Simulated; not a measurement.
# A rate constant, worked out

An elementary step of BH$_{3}$Cl$_{2}$O, singlet (BHCl₂ ([Cl][BH][Cl]) + H₂O → BHCl₂O ([OH][B]([Cl])[Cl]) + H₂; B–H, H–O broken or loosened, B–O, H–H formed or tightened). The start structure is the complex of the reactants, bound by 0.45 eV, and the electronic barrier above it is 1.390 eV by CCSD(T) at an estimated basis limit (MP2 extrapolated from triple and quadruple zeta, plus CCSD(T) − MP2 in triple zeta). Computed with an electronic-structure code (basis: def2-TZVPP and def2-QZVPP); correlated methods freeze the cores. Extrapolation: Hartree–Fock as exp(−7.88 √X), correlation as X^−2.97. Harmonic wavenumbers at PBE0-D4/def2-TZVP, in cm⁻¹:

Start: 111, 231, 260, 355, 563, 619, 660, 775, 902, 1031, 1080, 1608, 2664, 3698, 3787.

Saddle: 1412i, 243, 284, 415, 434, 670, 798, 851, 941, 1060, 1221, 1336, 1992, 2154, 3820.

Q: Work out the transition-state-theory rate constant at 400 K from these numbers alone (harmonic vibrations; rotation, path degeneracy and anharmonicity left out), and the Wigner tunnelling factor. Use 1 cm⁻¹ = 1.2398 × 10⁻⁴ eV and k_B = 8.617 × 10⁻⁵ eV/K.

A: Zero-point energies, half the sums: start 18344/2 cm⁻¹ = 1.1372 eV; saddle, real modes only, 16219/2 cm⁻¹ = 1.0054 eV.
Barrier with zero-point energy: 1.390 + 1.0054 − 1.1372 = 1.2582 eV.
k_BT = 0.03447 eV, so the barrier is 36.50 k_BT.
Vibrational partition functions from the zero-point level, ln q = −Σ ln(1 − exp(−hν/k_BT)): start 3.014, saddle 1.756.
k = (k_BT/h) exp(ln q‡ − ln q) exp(−E0/k_BT), with log₁₀(k_BT/h in s⁻¹) = 12.92: log₁₀ k = 12.92 + (-1.258 − 36.50)/2.3026 = -3.48, so k ≈ 3 × 10^(-4) s⁻¹.
Wigner factor: 1 + (hν‡/k_BT)²/24 = 1 + (5.08)²/24 = 2.07, too large for this simple formula to be trusted. A change of 1 kcal/mol (0.043 eV) in the barrier would change k by a factor of 3.5 at this temperature.

No T1 diagnostic of these runs exceeds 0.012.

The step is the kind of ligand exchange by which a precursor binds to a hydroxyl group, or is hydrolysed, in atomic layer deposition of oxides.

Labels in which every atom is bracketed show which atoms are joined, not bond orders.

For scale, one of the runs: CCSD(T)/def2-TZVPP, 188 basis functions, launched by `dft run in.yaml --threads 2 --pin off --events-out ev --progress --plain --max-ram 4352MiB`. The run took 51 s on 2 CPU threads of an Arm Neoverse V2 (shared host), with 1.9 GiB of host memory at its peak.
